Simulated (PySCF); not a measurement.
# Ionisation energy of Db⁶⁵⁺ by level of theory

Db⁶⁵⁺ [Kr] 4d4 [4d3/2^4, M_J = 0] → Db⁶⁶⁺ [Kr] 4d3 [4d3/2^3, M_J = 3/2], as a difference of total energies. Calculation: PySCF 2.14, in an uncontracted even-tempered set (15 s from 12 bohr⁻², ratio 2.8; 14 p from 16 bohr⁻², ratio 2.8; 9 d from 16 bohr⁻², ratio 2.8; 3 f from 61 bohr⁻², ratio 3); the two-component X2C-1e Hamiltonian. Correlated levels: [Ar] 3d10 frozen; the 86 highest virtual spinors dropped. "Screened" scales the spin-orbit matrix elements by Boettger's factors to mimic the two-electron term; Breit and QED terms are absent.

| method | ionisation energy (eV) |
| --- | --- |
| GHF (spin-free) | 4557.9 |
| GMP2 (spin-free) | 4557.8 |
| GHF (screened spin-orbit) | 4619.2 |
| GMP2 (screened spin-orbit) | 4619.6 |

Breit and QED terms and the two-electron picture change are absent.

The spin-free rows relax to the high-spin LS determinant and lack the spin-orbit shift.

The labels give the starting determinants; with spin-orbit coupling the two ends relaxed to ⟨J²⟩ = 0.00, ⟨L²⟩ = 2.82, ⟨S²⟩ = 2.82 and ⟨J²⟩ = 3.75, ⟨L²⟩ = 7.76, ⟨S²⟩ = 2.40.

For comparison: 4620 ± 30 eV (theoretical estimate listed by NIST; NIST Atomic Spectra Database, ionization energies).
